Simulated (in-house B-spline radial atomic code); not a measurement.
Configurations of the fermium ion Fm⁷⁺, with energies counted from [Rn] (5f5/2)6 (5f7/2)1. All numbers are computed (Dirac-Hartree-Fock, average of each configuration as written; Fermi nucleus of rms radius 5.88517 fm) with a radial B-spline atomic code at the basis-set limit, not measured. Energies include first-order Breit, QED and recoil terms.

Occupations are held fixed; configurations that lie above the ionisation limit could autoionise.

```
                                                  configuration  E - E(ref) (eV)  highest orbital  its <r> (bohr)
                                         [Rn] (5f5/2)3 (5f7/2)4           10.304            5f7/2          0.9455
                                                  [Rn] (5f7/2)7           13.931            5f7/2          0.9424
                                [Rn] (5f5/2)5 (5f7/2)1 (7p1/2)1           54.404            7p1/2           2.541
                                [Rn] (5f5/2)3 (5f7/2)3 (7d5/2)1           80.253            7d5/2           3.375
                                [Rn] (5f5/2)5 (5f7/2)1 (6g7/2)1           92.423            6g7/2           4.783
[Xe] 4f14 5d10 (5f5/2)3 (5f7/2)4 6s2 (6p1/2)1 (6p3/2)4 (6g7/2)1           123.31            6g7/2           4.898
```

(1) Order these further configurations by energy, lowest first.
A. [Xe] 4f14 5d10 (5f5/2)4 (5f7/2)3 6s2 (6p1/2)1 (6p3/2)4 (7d5/2)1
B. [Xe] 4f14 5d10 (5f7/2)7 6s2 (6p1/2)2 (6p3/2)3 (7p1/2)1
C. [Xe] 4f14 5d10 (5f5/2)1 (5f7/2)6 (5g7/2)1 6s2 (6p1/2)2 (6p3/2)3
D. [Rn] (5f5/2)1 (5f7/2)6
E. [Rn] (5f7/2)6 (9g9/2)1

(2) How far above the reference does [Xe] 4f14 5d10 (5f5/2)5 (5f7/2)2 6s2 (6p1/2)2 (6p3/2)3 8s1 lie?

(3) How far above the reference does [Xe] 4f14 5d10 (5f5/2)1 (5f7/2)6 6s2 (6p1/2)1 (6p3/2)4 (8g7/2)1 lie?

Results:

(1) D (13.465 eV), B (68.432 eV), C (95.057 eV), A (101.61 eV), E (118.72 eV).

(2) 78.517 eV; its least bound orbital is 8s1/2 with <r> = 3.891 bohr.

(3) 137.1 eV; its least bound orbital is 8g7/2 with <r> = 9.917 bohr.

Run times: 14 timed runs behind this took 1.4 to 1.9 s of wall time each (median 1.7 s), on one thread (processor not recorded).
